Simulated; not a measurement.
Intended: C$_{2}$H$_{6}$N (SMILES C[CH]N), doublet, geometry from GFN2-xTB, SVWN5/def2-SVP.

Here is a job for the program.
Input:
```yaml
crystal:
  periodic: [false, false, false]
  atoms:
    - {symbol: C, position_ang: [1.23129600, -0.25669769, -0.09655273]}
    - {symbol: C, position_ang: [-0.05799116, 0.17393746, 0.49940779]}
    - {symbol: N, position_ang: [-1.20100732, 0.14966202, -0.31016964]}
    - {symbol: H, position_ang: [1.64723200, 0.48863493, -0.78864494]}
    - {symbol: H, position_ang: [1.96813276, -0.42204686, 0.68733552]}
    - {symbol: H, position_ang: [1.10338449, -1.18365188, -0.65721155]}
    - {symbol: H, position_ang: [-0.05524989, 0.94758192, 1.24931036]}
    - {symbol: H, position_ang: [-2.06668125, 0.26362547, 0.19896649]}
    - {symbol: H, position_ang: [-1.22959588, -0.64521633, -0.93569883]}
basis:
  gaussian:
    orbitals: def2-SVP
hamiltonian:
  xc: {name: SVWN5}
```

What the program printed (banner, timings and long lists left out):

```
Functional definition: SVWN5
836 factors; their error is unknown
mean field evaluation 1: about -3614.3812 eV, gradient 6.5e1 eV
mean field evaluation 2: about -3596.9867 eV, gradient 1.0e2 eV
mean field evaluation 4: about -3624.5925 eV, gradient 5.6e0 eV
mean field evaluation 8: about -3624.6687 eV, gradient 1.7e-1 eV
mean field evaluation 16: about -3624.6269 eV, gradient 2.5e-5 eV
mean field -3624.62687189 eV, -133.2025806817 hartree, gradient 2.5e-5 eV, S^2 0.750000; 0 other end points of the search recorded, 0 dependent functions left out
reference -3624.62689851 eV, -133.2025816597 hartree; 13, 12 occupied and 59, 60 virtual orbitals, 836 factors
Total energy: -3624.62689851 eV, -133.2025816597 hartree
```

### Question
Diagnose this run.

### Answer
The magnetization block was left out for an open shell. The run ends without an error, but with the result of another method (restricted open-shell): -133.20258 Eh against -133.20316 Eh for the correct input (0.361 kcal/mol). Mend: spin_polarized with the unpaired electrons.
```diff
   xc: {name: SVWN5}
+magnetization: {spin_polarized: true, initial_magnetization: 1}
```
